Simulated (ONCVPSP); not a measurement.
# Logarithmic derivatives: zinc, ONCV

ONCVPSP 4.0.1 input, shortened (lines: element, Z, core and valence counts, functional; n l f; lmax; l rc ep ncon nbas qcut; lloc lpopt rc5 dvloc0; l nproj debl; icmod fcfact rcfact), PBE, scalar-relativistic:

```
  Zn 30.00    3    4        4      upf
    1    0    2.00
    2    0    2.00
    2    1    6.00
    3    0    2.00
    3    1    6.00
    3    2   10.00
    4    0    2.00
    2
    0    1.15    0.00    5    9   10.70
    1    0.80    0.00    4    8   17.40
    2    1.05    0.00    3    8   17.00
    4    5    0.60   -1.00
    0    2    0.80
    1    2    3.10
    2    2    3.60
    3    3.25    1.10
```

The phase is arctan(r·R′/R) of the radial function R(r), unwrapped; energies in Ha, scanned from -6 to 5 Ha. A pole is an energy at which the radial function vanishes at the test radius. The pseudo phase is shifted by a multiple of π to meet the all-electron one at the reference energy, and phase errors are pseudo minus all-electron; the curves can meet again beyond the range given. Levels narrower than the energy grid can be missing from the lists of poles.

```
channel  radius (bohr)  reference energy (Ha)  poles, all-electron  poles, pseudo  unbroken range about the reference energy with phases within 0.05 rad  phase error 1 Ha above the reference energy (rad)
      s           1.17                  -0.22                -4.00          -4.00                                                        the whole range                                             -0.000
      p           0.81                  -3.06                 2.38           2.38                                                        the whole range                                             +0.000
      d           1.07                  -0.37                 1.20           1.20                                                        the whole range                                             +0.000
```

Phases in the p channel:

```tsv
E (Ha)	all-electron	pseudo
-5.96	-0.143	-0.143
-5.40	-0.407	-0.407
-4.84	-0.644	-0.644
-4.28	-0.838	-0.838
-3.72	-0.991	-0.991
-3.16	-1.109	-1.109
-2.60	-1.201	-1.201
-2.04	-1.274	-1.274
-1.48	-1.334	-1.334
-0.92	-1.384	-1.384
-0.36	-1.426	-1.426
0.20	-1.463	-1.463
0.76	-1.495	-1.495
1.32	-1.523	-1.523
1.88	-1.549	-1.549
2.44	-1.573	-1.573
3.00	-1.596	-1.596
3.56	-1.617	-1.617
4.12	-1.638	-1.638
4.68	-1.658	-1.658
```

Time and hardware: the ONCVPSP run behind this took 4.3 s of wall time on one thread (processor not recorded).
